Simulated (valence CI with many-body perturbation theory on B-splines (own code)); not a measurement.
**Hs⁹⁵⁺: key properties**

Level of theory: configuration interaction combined with many-body perturbation theory (CI+MBPT): three valence electrons over a frozen Dirac-Fock core [Ne], a basis of 9 s, 9 p, 8 d, 6 f, 3 g, 1 h functions for each j, with the one-electron correlation potential Σ1 (screened to all orders), the two-electron term Σ2, the three-electron term Σ3, Breit, model QED; selected single and double excitations, second order for the rest, scaled by the run's own slope (own B-spline code, finite nucleus).

No measured spectrum was set against this ion. As an estimate, large intervals hold to a few tenths of a per cent, small ones and those within an open d or f shell to about a per cent.

Levels are named by their leading jj configuration (3d3/2^4 stands for four electrons in 3d with j = 3/2), which in mixed levels can hold well under half, so a name can repeat and another be missing.

Rates and lifetimes use the calculated energies. Strong lines usually hold to 10 to 20 %, long lifetimes can be off by a factor of two.

Problem. What is the ground level?

Solution. (3s^2 3p1/2) J=1/2, composition 100 % 3s²3p ²P°, g = 0.617.

Problem. What is the ionisation energy?

Solution. 17711 eV; NIST lists 17700 ± 400 eV (theoretical).

Problem. Among levels below 5852.5 eV, which E1 lines absorb most strongly from the ground level?

Solution. to (3s^2 3d3/2) J=3/2 at 0.4340 nm, f = 1.06; to (3s 3p1/2 3p3/2) J=1/2 at 0.4420 nm, f = 0.374; to (3s 3p1/2 3p3/2) J=3/2 at 0.4463 nm, f = 0.0761.

Problem. Where does the other parity begin?

Solution. At (3s 3p1/2^2) J=1/2, 316.7 eV.

Problem. How well does LS coupling describe the low levels?

Solution. Among the lowest 20 levels the leading LS term, summed over configurations, holds 60 % on average. For single configurations the figures are 56 % in LS and 92 % in jj coupling. Terms mix most in the J = 5/2 level at 3936.2 eV, where the leading one holds 37 %.

The run behind this took 18 s of wall time on one thread of Arm Neoverse V1. The host was shared, so the time is rough.
